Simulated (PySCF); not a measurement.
Compound: C2HNSe.
SMILES: `N#CC=[Se]`

The closed-shell SCF was solved with PySCF and density fitting under several settings on one GFN2-xTB geometry (grid level 2 and gas phase unless stated).

| settings | basis functions | SCF cycles | E (Eh) | HOMO (eV) | LUMO (eV) | dipole (D) |
| --- | --- | --- | --- | --- | --- | --- |
| BHandHLYP/cc-pVTZ, IEF-PCM dimethylsulfoxide, grid level 4, fitting basis def2-qzvpp-jkfit | 147 | 11 | -2533.0614 | -8.15 | -2.89 | 3.71 |
| OPBE/def2-SVPD, fitting basis def2-universal-jkfit, start guess huckel | 109 | 15 | -2533.3111 | -6.13 | -4.88 | 2.54 |

Task: Estimate the rows for these settings: (1) wB97X/def2-SVPD, energy threshold 1e-06 Eh; (2) PW91/3-21G, IEF-PCM acetonitrile.

Result: 
| settings | basis functions | SCF cycles | E (Eh) | HOMO (eV) | LUMO (eV) | dipole (D) |
| --- | --- | --- | --- | --- | --- | --- |
| wB97X/def2-SVPD, energy threshold 1e-06 Eh | 109 | 9 | -2532.6619 | -9.70 | -2.13 | 2.86 |
| PW91/3-21G, IEF-PCM acetonitrile | 51 | 12 | -2521.0638 | -5.57 | -4.29 | 3.02 |

Task: Over all rows, what range does the HOMO–LUMO gap span?

Result: From 1.25 eV (OPBE/def2-SVPD, fitting basis def2-universal-jkfit, start guess huckel) to 7.57 eV (wB97X/def2-SVPD, energy threshold 1e-06 Eh). The functional of the narrowest has no exact exchange, that of the widest range-separated exact exchange.

Whole jobs, the steps after the SCF included, on one thread of an Arm Neoverse N1, no GPU, on a shared host:

```
                                                                                  settings                             work after the SCF  wall time  peak memory
BHandHLYP/cc-pVTZ, IEF-PCM dimethylsulfoxide, grid level 4, fitting basis def2-qzvpp-jkfit    spin–spin couplings from 4 perturbed nuclei       34 s     0.61 GiB
                    OPBE/def2-SVPD, fitting basis def2-universal-jkfit, start guess huckel  shieldings, density and orbital grids written       15 s     0.37 GiB
                                                wB97X/def2-SVPD, energy threshold 1e-06 Eh        shieldings, charges and field gradients       12 s     0.61 GiB
                                                          PW91/3-21G, IEF-PCM acetonitrile      12 singlets by full TDDFT, polarisability      3.7 s     0.61 GiB
```

Cycle counts include a coarse-grid stage where the run had one. At BHandHLYP/cc-pVTZ the closed-shell solution lies near or past a triplet instability. Geometry: GFN2-xTB; no vibrations or thermal averaging.
